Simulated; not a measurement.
The numbers below are computed, except where a source is named.
Task: Coulomb parameter of the 5f shell of the nobelium ion No2+ in the model configuration [Rn] 5f12 7p2, as a second difference U = [E(n + 0.25) + E(n - 0.25) - 2 E(n)] / (0.25)^2 with all orbitals relaxed. "Bare": the charge of the atom changes with n. "Screened": the 7p shell takes up the change at fixed total charge, which measures U(5f,5f) + U(7p,7p) - 2 U(5f,7p). Level of theory: scalar-relativistic Kohn-Sham, PBEsol, spin-unpolarised, spherical densities, finite nucleus; Fermi nuclear charge, rms radius 5.9 fm (estimated from 0.836 A^(1/3) + 0.57 fm) (a radial shooting solver on a logarithmic mesh with Libxc functionals). Estimate both.

Result: U(bare) = 16.071 eV, U(screened by 7p) = 7.112 eV, against the Slater integral F0(5f,5f) = 25.287 eV with frozen orbitals.

Run times: 5 timed runs behind this took 0.23 to 0.24 s of wall time each (median 0.23 s), on one thread of Arm Neoverse N1. The hosts were shared with other jobs, which can slow a run.
